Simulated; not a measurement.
Hs VII, 102 electrons, occupied as [Rn] 5f14 6d2 (the NIST ground configuration). All-electron calculation, Dirac Kohn-Sham, LB94 model potential, spin-unpolarised, spherical densities, finite nucleus; open shells fill j = l - 1/2 first; Fermi nuclear charge, rms radius 5.97 fm (estimated from 0.836 A^(1/3) + 0.57 fm). Program: a radial shooting solver on a logarithmic mesh with Libxc functionals.

Normalised radial functions P(r) = r R(r) (large component), r in bohr:

r,7s1/2
0.002456,0.0854
0.003874,0.0870
0.006113,0.0693
0.009568,0.0223
0.0151,-0.0549
0.02382,-0.1212
0.03758,-0.0842
0.05882,0.0882
0.0928,0.1600
0.1464,-0.1260
0.231,-0.1570
0.3645,0.3090
0.5704,-0.0694
0.9,-0.4566
1.42,0.4312
2.24,0.8183
3.507,0.2439
5.533,0.0104

7s1/2 (empty): eigenvalue -73.450 eV, 6 radial nodes at r = 0.0111, 0.0480, 0.124, 0.269, 0.548, 1.18 bohr, <r> = 2.10 bohr, 90 % of the charge inside 2.91 bohr.

Timing: the calculation behind this needed 0.17 s on one thread (processor not recorded).
